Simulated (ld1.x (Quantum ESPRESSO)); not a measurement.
PBE PAW dataset for einsteinium (Es), scalar-relativistic all-electron reference.

```
Element                 : einsteinium (Es)
Generator               : ld1.x (Quantum ESPRESSO) 7.5
Type                    : PAW
Functional              : PBE
Relativity              : scalar-relativistic
Frozen core             : [Xe] 4f14 5d10
Valence charge          : 21
Reference configuration : 5f11 6s2 6p6 6d0 7s2 7p0
Partial waves           : 6s (bound): rcut 1.65, rcutus 2.05 bohr; 7s (bound): rcut 1.65, rcutus 2.05 bohr; 6p (bound): rcut 2.15, rcutus 2.35 bohr; 7p (bound, empty): rcut 2.15, rcutus 2.35 bohr; 6d (bound, empty): rcut 2.08, rcutus 2.20 bohr; 6d channel at 0.55 Ry: rcut 2.08, rcutus 2.20 bohr; 5f (bound): rcut 0.85, rcutus 1.05 bohr; 5f channel at 1.45 Ry: rcut 0.85, rcutus 1.05 bohr
Local potential         : all-electron potential smoothed inside 2.25 bohr (lloc = -1)
Core correction         : Bessel-smoothed model core inside 0.60 bohr
Augmentation charge     : PSQ, inside the norm-conserving radii
```

Poles of the logarithmic derivatives, all-electron (AE) and pseudo (PS). s: poles at -4.2, 4.2 (AE) and -4.2, 4.2 (PS) Ry. p: poles at -1.3 (AE) and -1.3 (PS) Ry. d: poles at 1.8 (AE) and 1.8 (PS) Ry. f: poles at -0.2 (AE) and -0.2 (PS) Ry. Test radius 2.55 bohr.

- Largest excitation error: +89 meV (all-electron minus pseudo) for 5f9 6s2 6p6 6d0 7s0 7p0, out of 7 test configurations
- Lowest eigenvalue of the overlap operator: -0.05 (p channel); it is negative, so in a basis up to 400 Ry S is not positive definite and the file is unfit for use
- Density cutoff estimated by the generator: 950 Ry

The ghost test of this file was not conclusive. Its overlap operator is not positive definite in a basis up to 400 Ry (lowest eigenvalue p -0.05), so the file is unfit for use: the generalised eigenproblem breaks down once the basis is large enough, and its test numbers describe a broken file.

Run time: the run behind this took 3.7 s of wall time on one thread (processor not recorded).
